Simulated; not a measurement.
A made-up structure of C3H3B, singlet:

```tsv
atom	x (Å)	y (Å)	z (Å)
B1	0.5792	0.7446	-0.8159
C2	-0.9694	0.7001	-0.8176
C3	-0.1969	-0.3367	0.3774
C4	1.3042	-0.2414	0.3291
H5	-2.0227	0.8133	-1.0824
H6	-0.9337	-0.9854	1.0916
H7	2.2394	-0.6945	0.9179
```

It is relaxed with PBE-D4/def2-SVP and then PBE0-D4/def2-TZVP. Atoms count as bonded within 1.22 times the sum of their covalent radii (H–H: 0.88 Å). The end point is not checked to be a true minimum.

(1) Does its bonding change? (Judge from chemistry; the calculation decides.)

Answers

(1) Computed: No: no bond forms or breaks.

Where it ends: The first stage lowers the energy by 1.67 eV in 20 steps. It ends as C₃H₃B ([CH]1[B]2[CH][CH]12):
B1  (0.516, 0.696, -0.701)
C2  (-0.873, 0.786, -0.592)
C3  (-0.176, -0.296, 0.342)
C4  (1.168, -0.295, 0.225)
H5  (-1.800, 0.580, -1.092)
H6  (-0.836, -0.837, 1.011)
H7  (2.001, -0.634, 0.807)
(Å)

Labels in which every atom is bracketed show which atoms are joined, not bond orders.

For scale, one of the runs: PBE0-D4/def2-TZVP relaxation, 142 basis functions, launched by `dft run in.yaml --threads 2 --pin off --events-out ev --progress --plain --max-ram 4352MiB`. The run took about 65 s on 2 CPU threads of an Intel Xeon Platinum 8175M (shared host).
